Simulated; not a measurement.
[3.6]paracyclophane, `c1cc2ccc1CCCCCCc1ccc(cc1)CCC2`. The state is a singlet with charge 0. Geometry PBE-D4/def2-SVP; atoms count from 1.

```xyz
47

C    -1.828    1.823   -0.447
C    -0.991    2.556    0.403
C     0.328    2.876    0.027
C     0.773    2.444   -1.237
C    -0.063    1.709   -2.088
C    -1.380    1.383   -1.708
C    -2.255    0.524   -2.593
C    -1.815   -0.954   -2.610
C    -1.742   -1.588   -1.220
C    -1.394   -3.080   -1.248
C    -1.148   -3.705    0.136
C     0.296   -3.574    0.664
C     0.793   -2.175    0.962
C     0.359   -1.481    2.111
C     0.877   -0.222    2.438
C     1.851    0.402    1.629
C     2.248   -0.270    0.459
C     1.731   -1.533    0.132
C     2.517    1.692    2.070
C     1.615    2.926    2.258
C     1.225    3.657    0.960
H    -2.854    1.581   -0.127
H    -1.373    2.891    1.382
H     1.799    2.686   -1.557
H     0.314    1.381   -3.070
H    -2.247    0.918   -3.632
H    -3.306    0.588   -2.239
H    -0.816   -1.033   -3.094
H    -2.513   -1.531   -3.257
H    -0.998   -1.038   -0.608
H    -2.717   -1.454   -0.697
H    -0.494   -3.238   -1.885
H    -2.215   -3.629   -1.761
H    -1.858   -3.268    0.873
H    -1.386   -4.790    0.098
H     0.378   -4.178    1.594
H     0.982   -4.049   -0.070
H    -0.378   -1.954    2.782
H     0.544    0.273    3.365
H     2.996    0.198   -0.202
H     2.083   -2.043   -0.780
H     3.020    1.490    3.042
H     3.333    1.942    1.359
H     2.147    3.651    2.911
H     0.696    2.638    2.816
H     0.717    4.607    1.238
H     2.151    3.951    0.420
```

Single mean-field runs in def2-TZVP are fitted with def2-universal-jkfit.

(1) Estimate the Mulliken populations of the heavy atoms from the PBE0/def2-TZVP orbitals of the program.

(2) And the Mayer bond orders between heavy atoms (over 0.3)?

Results:

(1) 
```json
{"atom": "C1", "charge (e)": "-0.16"}
{"atom": "C2", "charge (e)": "-0.23"}
{"atom": "C3", "charge (e)": "0.25"}
{"atom": "C4", "charge (e)": "-0.24"}
{"atom": "C5", "charge (e)": "-0.19"}
{"atom": "C6", "charge (e)": "0.15"}
{"atom": "C7", "charge (e)": "-0.21"}
{"atom": "C8", "charge (e)": "-0.19"}
{"atom": "C9", "charge (e)": "-0.33"}
{"atom": "C10", "charge (e)": "-0.16"}
{"atom": "C11", "charge (e)": "-0.15"}
{"atom": "C12", "charge (e)": "-0.27"}
{"atom": "C13", "charge (e)": "0.11"}
{"atom": "C14", "charge (e)": "-0.14"}
{"atom": "C15", "charge (e)": "-0.26"}
{"atom": "C16", "charge (e)": "0.21"}
{"atom": "C17", "charge (e)": "-0.18"}
{"atom": "C18", "charge (e)": "-0.17"}
{"atom": "C19", "charge (e)": "-0.22"}
{"atom": "C20", "charge (e)": "-0.19"}
{"atom": "C21", "charge (e)": "-0.27"}
```
Mulliken values depend strongly on the basis.

(2) C1–C2 1.44 (1.40 Å); C1–C6 1.37 (1.41 Å); C2–C3 1.34 (1.41 Å); C3–C4 1.37 (1.41 Å); C3–C21 0.92 (1.51 Å); C4–C5 1.43 (1.40 Å); C5–C6 1.35 (1.41 Å); C6–C7 0.91 (1.51 Å); C7–C8 1.01 (1.54 Å); C8–C9 1.03 (1.53 Å); C9–C10 1.03 (1.53 Å); C10–C11 0.99 (1.54 Å); C11–C12 1.01 (1.54 Å); C12–C13 0.92 (1.51 Å); C13–C14 1.33 (1.41 Å); C13–C18 1.36 (1.41 Å); C14–C15 1.45 (1.40 Å); C15–C16 1.33 (1.41 Å); C16–C17 1.40 (1.41 Å); C16–C19 0.95 (1.52 Å); C17–C18 1.42 (1.40 Å); C19–C20 0.98 (1.54 Å); C20–C21 1.01 (1.54 Å).
